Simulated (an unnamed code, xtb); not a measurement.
**Relative energy of two isomers of C4H7Br**

Structure X is `C/C=C(\C)Br`, a singlet and structure Y is `CC(C)=CBr`, a singlet. Both are isolated molecules in the gas phase, relaxed with BLYP-D3(BJ)/def2-SVP.

X (Å):

```yaml
atoms:
  - { symbol: C, position_ang: [-0.6465, -1.6962, -1.3461] }
  - { symbol: C, position_ang: [-0.0672, -0.3357, -1.0436] }
  - { symbol: C, position_ang: [-0.2912, 0.3965, 0.0668] }
  - { symbol: C, position_ang: [-1.1452, 0.0732, 1.2618] }
  - { symbol: Br, position_ang: [0.5835, 2.1343, 0.2156] }
  - { symbol: H, position_ang: [-1.2305, -1.6722, -2.2915] }
  - { symbol: H, position_ang: [0.1635, -2.4420, -1.4988] }
  - { symbol: H, position_ang: [-1.3102, -2.0755, -0.5471] }
  - { symbol: H, position_ang: [0.6001, 0.0863, -1.8114] }
  - { symbol: H, position_ang: [-1.9370, 0.8378, 1.4007] }
  - { symbol: H, position_ang: [-1.6295, -0.9158, 1.1519] }
  - { symbol: H, position_ang: [-0.5387, 0.0652, 2.1908] }
```

Y (Å):

```yaml
atoms:
  - { symbol: C, position_ang: [-0.4003, -1.8025, -0.7244] }
  - { symbol: C, position_ang: [-0.5463, -0.3540, -0.2959] }
  - { symbol: C, position_ang: [-1.3229, -0.1147, 0.9765] }
  - { symbol: C, position_ang: [0.0113, 0.6131, -1.0549] }
  - { symbol: Br, position_ang: [-0.0637, 2.4974, -0.6799] }
  - { symbol: H, position_ang: [0.1081, -2.3951, 0.0668] }
  - { symbol: H, position_ang: [0.1773, -1.9100, -1.6623] }
  - { symbol: H, position_ang: [-1.3984, -2.2682, -0.8756] }
  - { symbol: H, position_ang: [-2.3508, -0.5274, 0.8861] }
  - { symbol: H, position_ang: [-1.3950, 0.9582, 1.2283] }
  - { symbol: H, position_ang: [-0.8449, -0.6466, 1.8273] }
  - { symbol: H, position_ang: [0.5711, 0.4056, -1.9762] }
```

Task: Which of the two would you expect CCSD(T)/def2-SVP + ΔMP2/def2-TZVPP electronic energies to favour?

Result: Too close to call at this level: CCSD(T)/def2-SVP + ΔMP2/def2-TZVPP gives E(Y) − E(X) = −2.94 kJ/mol.

How the difference moves with the method:

| level | geometry | E(Y) − E(X) (kJ/mol) | departure from the last row (kJ/mol) | job, with rough time for the two |
| --- | --- | --- | --- | --- |
| GFN2-xTB | GFN2-xTB | −5.39 | −2.45 | optimisation |
| HF/STO-3G | GFN2-xTB | −9.26 | −6.32 | single point, 1.4 s |
| r2SCAN-D4/def2-SVP | GFN2-xTB | −1.88 | +1.06 | single point, 8.4 s |
| BLYP-D3(BJ)/def2-SVP | BLYP-D3(BJ)/def2-SVP | −1.70 | +1.24 | optimisation, 46 s |
| HF/def2-SVP | BLYP-D3(BJ)/def2-SVP | −2.77 | +0.17 | part of the CCSD(T) run |
| MP2/def2-SVP | BLYP-D3(BJ)/def2-SVP | −2.53 | +0.40 | part of the CCSD(T) run |
| CCSD(T)/def2-SVP | BLYP-D3(BJ)/def2-SVP | −2.95 | −0.01 | single point |
| CCSD(T)/def2-SVP + ΔMP2/def2-TZVPP | BLYP-D3(BJ)/def2-SVP | −2.94 |  | single point, 2.1 min |

As drawn, both hold the same kinds of bond in the same numbers.

The largest departure from CCSD(T)/def2-SVP + ΔMP2/def2-TZVPP is that of HF/STO-3G, 6.32 kJ/mol. The last row adds to CCSD(T) the change of the MP2 difference between the two basis sets, here +0.01 kJ/mol.

With harmonic frequencies from BLYP-D3(BJ)/def2-SVP (ideal gas, rigid rotor, one conformer each, 400 K, 1 atm): the zero-point term adds −0.11 kJ/mol; ΔH is −3.19 and ΔG −3.05 kJ/mol.

The correlated steps freeze 13 core orbitals; the filled d shell of Br is correlated, in a basis made for valence electrons. Codes used: unnamed code, xtb 6.7.1; the last row on 2 threads of Intel(R) Xeon(R) Processor @ 2.50GHz (Skylake/Cascade Lake) on a shared host.
